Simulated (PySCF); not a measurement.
CmAl: frontier orbitals

PBE at R = 2.869 Å; Cm ANO-RCC-VDZP, Al ANO-RCC-VDZP; spin-free X2C with a Gaussian nucleus (PySCF 2.14). State: decet, about 7.1 electrons in the 5f shell (Mulliken). Only the outer orbitals are listed, counted within each symmetry.

| spin | orbital | occ. | ε (eV) | on Cm (%) | main shells (%) |
| --- | --- | --- | --- | --- | --- |
| α | 21σ | 1 | -4.46 | 71 | 67 Cm s, 16 Al p, 13 Al s |
| α | 12π | 1 | -3.52 | 54 | 50 Cm d, 44 Al p |
| α | 12π | 1 | -3.52 | 54 | 50 Cm d, 44 Al p |
| α | 22σ | 0 | -2.83 | 65 | 56 Cm d, 31 Al p, 9 Cm s |
| α | 6δ | 0 | -2.34 | 99 | 99 Cm d |
| α | 6δ | 0 | -2.34 | 99 | 99 Cm d |
| β | 20σ | 1 | -3.80 | 67 | 53 Cm s, 26 Al p, 10 Cm f |
| β | 2φ | 0 | -3.62 | 100 | 100 Cm f |
| β | 2φ | 0 | -3.62 | 100 | 100 Cm f |
| β | 21σ | 0 | -3.48 | 101 | 85 Cm f, 15 Cm s |

Task: Which are the highest filled and the lowest empty level, where do they sit, and how wide is the gap?

Result: Highest filled α 12π at -3.52 eV (in %: 50 Cm d, 44 Al p); lowest empty β 2φ at -3.62 eV (in %: 100 Cm f); the gap at PBE is -0.10 eV.

* bond order (Mayer): 2.03
* ⟨S²⟩: 24.773
* charge on Cm (Mulliken, basis-dependent): 0.17
* charge on Cm (Löwdin, basis-dependent): 0.11
* dipole moment (positive dipole means Cm(−)Al(+)): -2.55 D

Shares are Mulliken populations and can fall outside 0 to 100 %.

Spin–orbit coupling is left out, which matters for elements this heavy, above all for dissociation energies. Counting both spins, an empty level lies below a filled one in this solution, because spin and occupation are held. With d or f electrons several states lie close, and the lowest PBE0 determinant need not be the measured ground state.
